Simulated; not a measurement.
Values are calculated unless marked as measured or tabulated.
Rn II, configuration [Xe] 4f13 5d10 6s2 6p6 (not the ground configuration).

Level of theory: Dirac Kohn-Sham, PBE, spin-unpolarised, spherical densities, finite nucleus; open shells fill j = l - 1/2 first; Fermi nuclear charge, rms radius 5.6915 fm (a radial shooting solver on a logarithmic mesh with Libxc functionals).

Energy parts (eV):
part                       energy
total                  -642286.74
kinetic                 760940.89
electron-nucleus      -1634054.49
Hartree                 242326.06
exchange-correlation    -11499.20

Orbitals (lengths in bohr, moments of r in powers of bohr; r(max) is where P^2 peaks; r(90%) holds 90 % of the orbital's charge):
| orbital | occ. | eigenvalue (eV) | <r^2> | r(max) | r(90%) | <1/r> | small-component weight |
|---|---|---|---|---|---|---|---|
| 1s1/2 | 2 | -98388.01 | 0.0003154 | 0.009127 | 0.0277 | 109.2 | 1.09e-01 |
| 2s1/2 | 2 | -17928.88 | 0.004699 | 0.05366 | 0.0985 | 27.23 | 2.53e-02 |
| 2p1/2 | 2 | -17260.38 | 0.003278 | 0.03890 | 0.0857 | 27.20 | 2.55e-02 |
| 2p3/2 | 4 | -14510.34 | 0.004453 | 0.04708 | 0.0982 | 21.08 | 2.21e-02 |
| 3s1/2 | 2 | -4425.028 | 0.03039 | 0.1511 | 0.240 | 9.967 | 8.60e-03 |
| 3p1/2 | 2 | -4119.608 | 0.02747 | 0.1404 | 0.231 | 9.881 | 8.56e-03 |
| 3p3/2 | 4 | -3497.615 | 0.03371 | 0.1568 | 0.255 | 8.274 | 7.57e-03 |
| 3d3/2 | 4 | -2998.292 | 0.02553 | 0.1213 | 0.229 | 8.174 | 7.45e-03 |
| 3d5/2 | 6 | -2868.103 | 0.02721 | 0.1257 | 0.236 | 7.829 | 7.20e-03 |
| 4s1/2 | 2 | -1078.931 | 0.1429 | 0.3377 | 0.510 | 4.265 | 3.05e-03 |
| 4p1/2 | 2 | -943.8856 | 0.1437 | 0.3343 | 0.515 | 4.159 | 2.95e-03 |
| 4p3/2 | 4 | -786.2938 | 0.1728 | 0.3667 | 0.564 | 3.605 | 2.57e-03 |
| 4d3/2 | 4 | -566.9181 | 0.1756 | 0.3560 | 0.579 | 3.419 | 2.37e-03 |
| 4d5/2 | 6 | -537.4119 | 0.1852 | 0.3656 | 0.595 | 3.299 | 2.27e-03 |
| 4f5/2 | 6 | -251.5487 | 0.1880 | 0.3166 | 0.624 | 3.005 | 1.93e-03 |
| 4f7/2 | 7 | -244.3270 | 0.1931 | 0.3209 | 0.632 | 2.960 | 1.89e-03 |
| 5s1/2 | 2 | -221.3983 | 0.6471 | 0.7151 | 1.08 | 1.848 | 9.11e-04 |
| 5p1/2 | 2 | -171.6885 | 0.7183 | 0.7416 | 1.14 | 1.735 | 8.24e-04 |
| 5p3/2 | 4 | -137.6096 | 0.8704 | 0.8130 | 1.26 | 1.531 | 6.99e-04 |
| 5d3/2 | 4 | -65.3691 | 1.197 | 0.9015 | 1.51 | 1.292 | 5.18e-04 |
| 5d5/2 | 6 | -60.5747 | 1.273 | 0.9268 | 1.55 | 1.247 | 4.90e-04 |
| 6s1/2 | 2 | -33.0040 | 3.567 | 1.601 | 2.56 | 0.7340 | 1.88e-04 |
| 6p1/2 | 2 | -20.5644 | 4.813 | 1.797 | 3.01 | 0.6275 | 1.39e-04 |
| 6p3/2 | 4 | -16.1395 | 6.169 | 2.017 | 3.41 | 0.5462 | 1.07e-04 |

The highest occupied level is 6p3/2 at -16.139 eV. Summed over all electrons, <r^2> = 66.18 bohr^2, which gives a Langevin (diamagnetic) susceptibility term of -52.4 x 10^-6 cm^3/mol.

The calculation behind this needed 0.19 s (wall time) on one thread (processor not recorded).
